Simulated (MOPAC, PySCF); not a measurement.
Ligands exchanged one at a time, In CH3-N(CH3)2. All species are isolated molecules in the gas phase. One relaxed conformer stands for each flexible species; it need not be the lowest. Strings in code marks are SMILES.

Quantity: redistribution energy (mixed species minus the weighted end members), in kcal/mol. Semi-empirical values (MOPAC) are differences of heats of formation.

Level 1: PBE/6-31G* (LANL2DZ on In) // B3LYP-D3(BJ)/def2-SVP (PySCF)
Level 2: HF/6-31G* (LANL2DZ on In) // B3LYP-D3(BJ)/def2-SVP (PySCF)
Level 3: AM1 // B3LYP-D3(BJ)/def2-SVP (MOPAC)
Level 4: PM7 // B3LYP-D3(BJ)/def2-SVP (MOPAC)

```
species                                                                                                   level 1  level 2  level 3  level 4
--------------------------------------------------------------------------------------------------------  -------  -------  -------  -------
1 of 3 CH3 replaced by N(CH3)2: `C[N](C)[In]([CH3])[CH3]` (C–N–In–C torsion 180°)                           -5.55    -3.71    -7.59    -1.60
2 of 3 CH3 replaced by N(CH3)2: `C[N](C)[In]([CH3])[N](C)C` (C–N–In–N torsion 13°, N–In–N–C torsion 11°)    -4.11    -3.12    -5.75    -3.20
```
